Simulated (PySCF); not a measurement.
How methods differ on the ionisation energy of Rn

Rn [Rn] (1S) → Rn⁺ [Xe] 4f14 5d10 6s2 6p5 (2P), as a difference of total energies. All numbers are calculated (PySCF 2.14, scalar relativity through the core potential, in aug-cc-pVDZ-PP with ECP60MDF (5s4p3d, 32 functions)). Correlated levels: valence: 5s2 5p6 5d10 frozen. The calculations carry no spin-orbit coupling.

| method | ionisation energy (eV) | difference from reference (eV) |
| --- | --- | --- |
| UHF | 10.891 | +0.143 |
| MP2 (valence) | 11.509 | +0.761 |
| SCS-MP2 (valence) | 11.456 | +0.708 |
| CCSD (valence) | 11.469 | +0.721 |
| CCSD(T) (valence) | 11.484 | +0.736 |
| CCSDT (valence) | 11.484 | +0.736 |

Reference: 10.748 eV (measured; NIST Atomic Spectra Database, ionization energies).

The reference lies between the lowest fine-structure levels, while these numbers refer to the centres of the terms.

Errors of the correlated levels include the incompleteness of this basis and the frozen core.
